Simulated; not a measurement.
C₂H₃ClF₂Si, SMILES F/C=C\[Si@H](F)Cl.

Geometry: PBE-D3(BJ)/def2-SVP. The structure was generated by enumeration; whether it is a known compound was not checked. The values are those of a single conformer.

Two levels are set side by side: PBE/def2-SVPD and PBE0/def2-SVPD. Energy differences of separate SCF runs at the same geometry; the states with an electron removed or added have multiplicity 2 and 2. Differences are taken from unrounded values.

```
quantity                            PBE0
---------------------------------  -----
vertical ionisation energy (eV)    10.66
vertical singlet–triplet gap (eV)   4.00
```

Problem. What does PBE give, and how far is it from PBE0? (An estimate is asked for; the answer gives what the named calculation found.)

Solution. 
| quantity | PBE | PBE minus PBE0 |
|---|---|---|
| vertical ionisation energy (eV) | 10.30 | -0.36 |
| vertical singlet–triplet gap (eV) | 4.12 | 0.12 |
